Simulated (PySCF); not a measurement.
Compound: C₆H₁₁As.
Atom-mapped SMILES: `[CH3:1][C:2]#[C:3][CH2:4][As:5]([CH3:6])[CH3:7]` (hydrogens: H8, H9, H10 on C1; H11, H12 on C4; H13, H14, H15 on C6; H16, H17, H18 on C7)

Level: PBE0/pcSseg-1 and PBE0/def2-SVPD in PySCF, non-relativistic, on one gas-phase PBE0-D3(BJ)/def2-SVP geometry that isn't relaxed in the solvent. The solvent is an IEF-PCM continuum (Bondi radii, 1.10 Å for H, scaled by 1.2). Specific hydrogen bonds and non-electrostatic terms are outside this model. Spin–orbit coupling is left out although an atom past zinc is present.

Gas phase at PBE0/pcSseg-1: HOMO -6.54 eV, LUMO 0.79 eV, dipole 0.91 D.

What does the continuum do to the energy, the frontier levels and the dipole at PBE0/pcSseg-1 in chloroform and dichloromethane?

```json
{"solvent": "chloroform", "ε": "4.711", "E(solvent) − E(gas) (kcal/mol)": "-3.07", "polarisation term (kcal/mol)": "-3.43", "distortion of the solute (kcal/mol)": "0.36", "HOMO (eV)": "-6.59", "LUMO (eV)": "0.79", "dipole (D)": "1.23"}
{"solvent": "dichloromethane", "ε": "8.93", "E(solvent) − E(gas) (kcal/mol)": "-3.72", "polarisation term (kcal/mol)": "-4.26", "distortion of the solute (kcal/mol)": "0.54", "HOMO (eV)": "-6.61", "LUMO (eV)": "0.78", "dipole (D)": "1.31"}
```

Polarisation term: ½ Σ q·V over the induced surface charges. Distortion: the rise of the solute's own energy as its density leaves the gas-phase optimum. From chloroform to dichloromethane the lowering changes by a factor 1.21, Onsager's factor (ε − 1)/(2ε + 1) by 1.18 and ε itself by 1.9.

Which Mulliken charges (PBE0/pcSseg-1) respond most in chloroform (means over atoms taken as equivalent)?

| atoms | environment | gas (e) | solvent (e) | change |
| --- | --- | --- | --- | --- |
| C3 | alkyne carbon | -0.009 | -0.039 | -0.030 |
| As5 | arsenic bonded to 3 C | +0.109 | +0.080 | -0.029 |
| C2 | alkyne carbon | -0.267 | -0.291 | -0.024 |
| H11/H12 | methylene hydrogen | +0.163 | +0.173 | +0.010 |
| H8/H9/H10 | methyl hydrogen | +0.147 | +0.156 | +0.009 |
| C4 | propargylic carbon | -0.366 | -0.359 | +0.007 |
| H13 (×6) | methyl hydrogen | +0.139 | +0.145 | +0.006 |
| C6/C7 | methyl carbon | -0.423 | -0.429 | -0.006 |
| C1 | propargylic carbon | -0.219 | -0.216 | +0.003 |

Gas phase at PBE0/def2-SVPD: HOMO -6.51 eV, LUMO 0.58 eV, dipole 0.93 D.

What does the continuum do to the energy, the frontier levels and the dipole at PBE0/def2-SVPD in chloroform?

```tsv
solvent	ε	E(solvent) − E(gas) (kcal/mol)	polarisation term (kcal/mol)	distortion of the solute (kcal/mol)	HOMO (eV)	LUMO (eV)	dipole (D)
chloroform	4.711	-2.98	-3.37	0.39	-6.55	0.61	1.30
```

The atom shares or the degeneracy of the LUMO differ from the gas phase in chloroform, so that column needn't follow one orbital.

How does the static polarisability (PBE0/def2-SVPD, frozen core, with the continuum's full static response) change?

```
    medium  isotropic (au)  principal values (au)  ⟨r²⟩ of the electrons (bohr²)
       gas           108.7      84.6, 94.7, 146.8                         1580.5
chloroform           137.0    110.6, 120.8, 179.5                         1579.1
```

The isotropic value in chloroform is 1.26 times the gas-phase one; no cavity-field correction is applied. ⟨r²⟩ is taken about the centre of nuclear charge.

Conformer computed: `[CH3:1][C:2]#[C:3][CH2:4][As:5]([CH3:6])[CH3:7]`: C3–C4–As5–C6 -68°.

Wall time of the runs with 18 atoms in the input: PBE0/pcSseg-1 NMR shielding (3 runs), 34 to 43 s each; TDDFT PBE0/def2-SVPD (2 runs), 62 s to 6.2 min each. They ran on one thread of Arm Neoverse V2. The times give a sense of scale, and aren't a controlled comparison. The hosts were shared with other jobs, which can slow a run.
